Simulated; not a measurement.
Neutral calcium, 20 electrons, occupied as [Ar] 4s1 4p1 (not the ground configuration).

Calculated with a radial shooting solver on a logarithmic mesh with Libxc functionals: non-relativistic Kohn-Sham, SCAN, spin-polarised, spherical densities, point nucleus; open shells are filled with parallel spins first; meta-GGA in the generalised Kohn-Sham scheme.

Energy parts (Ry):
total: -1355.12105
kinetic: 1353.81660
electron-nucleus: -3205.96294
Hartree: 569.19239
exchange-correlation: -72.16710

Orbitals (lengths in bohr, moments of r in powers of bohr; r(90%) holds 90 % of the orbital's charge):
orbital,occ.,eigenvalue (Ry),r(90%)
1s up,1,-290.1003,0.138
1s down,1,-290.0963,0.138
2s up,1,-30.76184,0.568
2s down,1,-30.75946,0.568
2p up,3,-24.99323,0.540
2p down,3,-24.98976,0.540
3s up,1,-3.64653,1.74
3s down,1,-3.63713,1.74
3p up,3,-2.20782,1.96
3p down,3,-2.19825,1.95
4s up,1,-0.36130,5.87
4p up,1,-0.16626,7.43

The highest occupied level is 4p up at -2.262 eV. The electron density at the nucleus is 5319 e/bohr^3. The density falls to 0.001 e/bohr^3 at r = 5.25 bohr. Summed over all electrons, <r^2> = 61.72 bohr^2, which gives a Langevin (diamagnetic) susceptibility term of -48.9 x 10^-6 cm^3/mol.

Timing: the run behind this took 0.23 s on one thread (processor not recorded).
